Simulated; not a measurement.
Species: Kr2+. Configuration: [Ar] 3d10 4s2 4p3 4f1 (not the ground configuration).

Calculated with a radial shooting solver on a logarithmic mesh with Libxc functionals: scalar-relativistic Kohn-Sham, SCAN, spin-unpolarised, spherical densities, finite nucleus; meta-GGA in the generalised Kohn-Sham scheme; Fermi nuclear charge, rms radius 4.1884 fm.

Energy parts (eV):
total: -75876.052
kinetic: 77616.929
electron-nucleus: -181868.332
Hartree: 30985.871
exchange-correlation: -2610.520

Orbitals (lengths in bohr, moments of r in powers of bohr):
orbital  occ.  eigenvalue (eV)       <r^4>
1s          2        -14230.80  0.00001389
2s          2        -1915.730    0.002719
2p          6        -1695.398    0.001974
3s          2        -305.9631      0.1628
3p          6        -234.8973      0.1940
3d         10        -117.9689      0.2983
4s          2         -54.6784       9.023
4p          3         -38.3183       15.57
4f          1          -6.0738        2047

The highest occupied level is 4f at -6.074 eV. The density falls to 0.001 e/bohr^3 at r = 3.87 bohr.

Empty levels of this run are not shown, since the potential may be unsettled where no density lies.

Run time: the run behind this took 0.18 s of wall time on one thread (processor not recorded).
